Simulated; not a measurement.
Ni12+, configuration [Ne] 3s2 3p3.75 4p0.25 (fractional occupations, a model configuration). Method: scalar-relativistic Kohn-Sham, OLYP, spin-unpolarised, spherical densities, finite nucleus; Fermi nuclear charge, rms radius 3.7757 fm; computed with a radial shooting solver on a logarithmic mesh with Libxc functionals.

Normalised radial functions P(r) = r R(r), r in bohr:

r	2s
0.002935	0.2587
0.003761	0.3220
0.004819	0.3980
0.006127	0.4844
0.007851	0.5867
0.01006	0.6997
0.01289	0.8176
0.01652	0.9293
0.02117	1.0168
0.02713	1.0534
0.03477	1.0039
0.04455	0.8286
0.05664	0.5067
0.07258	0.0052
0.093	-0.6341
0.1192	-1.3128
0.1527	-1.8706
0.1957	-2.1329
0.2508	-1.9985
0.3214	-1.5227
0.4118	-0.9179
0.5236	-0.4324
0.6709	-0.1419
0.8597	-0.0303
1.102	-0.0038
1.412	-0.0002
1.809	0.0000
2.318	0.0000
2.971	0.0000
3.807	0.0000

2s: eigenvalue -1347.3 eV, 1 radial node at r = 0.0727 bohr, <r> = 0.243 bohr, 90 % of the charge inside 0.376 bohr.

Time and hardware: the calculation behind this took 0.05 s (wall time) on one thread (processor not recorded).
